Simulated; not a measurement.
The holmium ion Ho+, 66 electrons, occupied as [Xe] 4f11 6s1.

All-electron calculation, scalar-relativistic Kohn-Sham, LDA (Slater exchange, Perdew-Wang correlation), spin-unpolarised, spherical densities, point nucleus. Program: a radial shooting solver on a logarithmic mesh with Libxc functionals.

Energy parts (eV):
| part | energy |
|---|---|
| total | -343081.98 |
| kinetic | 370990.12 |
| electron-nucleus | -840599.52 |
| Hartree | 133657.01 |
| exchange-correlation | -7129.59 |

Orbitals (lengths in bohr, moments of r in powers of bohr; r(max) is where P^2 peaks; r(90%) holds 90 % of the orbital's charge):
| orbital | occ. | eigenvalue (eV) | r(90%) | <r^2> | r(max) |
|---|---|---|---|---|---|
| 1s | 2 | -55457.03 | 0.0376 | 0.0005888 | 0.01312 |
| 2s | 2 | -9282.636 | 0.136 | 0.009179 | 0.07467 |
| 2p | 6 | -8227.551 | 0.127 | 0.007445 | 0.06062 |
| 3s | 2 | -2077.750 | 0.337 | 0.06050 | 0.2114 |
| 3p | 6 | -1755.370 | 0.343 | 0.06080 | 0.2078 |
| 3d | 10 | -1345.581 | 0.324 | 0.05076 | 0.1695 |
| 4s | 2 | -415.0870 | 0.746 | 0.3043 | 0.4838 |
| 4p | 6 | -308.9470 | 0.801 | 0.3449 | 0.5055 |
| 4d | 10 | -165.5869 | 0.898 | 0.4138 | 0.5228 |
| 5s | 2 | -57.1946 | 1.85 | 1.835 | 1.133 |
| 5p | 6 | -32.6431 | 2.24 | 2.631 | 1.299 |
| 4f | 11 | -9.9518 | 1.49 | 0.9986 | 0.5228 |
| 6s | 1 | -9.2220 | 5.28 | 14.79 | 3.163 |

The highest occupied level is 6s at -9.222 eV. Summed over all electrons, <r^2> = 53.10 bohr^2, which gives a Langevin (diamagnetic) susceptibility term of -42.1 x 10^-6 cm^3/mol. The density falls to 0.001 e/bohr^3 at r = 4.39 bohr. For comparison, the ionisation energy in NIST's Atomic Spectra Database is 11.78 eV (semi-empirical). In exact Kohn-Sham theory the highest level is minus the ionisation energy, but local and semilocal functionals leave it too shallow, through self-interaction and a potential that decays too fast; potentials with the right tail come closer.

Beside tabulated values, note that spin-unpolarised runs miss the spin-polarisation part of the exchange energy of open shells.

Cost: the run behind this took 0.18 s of wall time on one thread (processor not recorded).
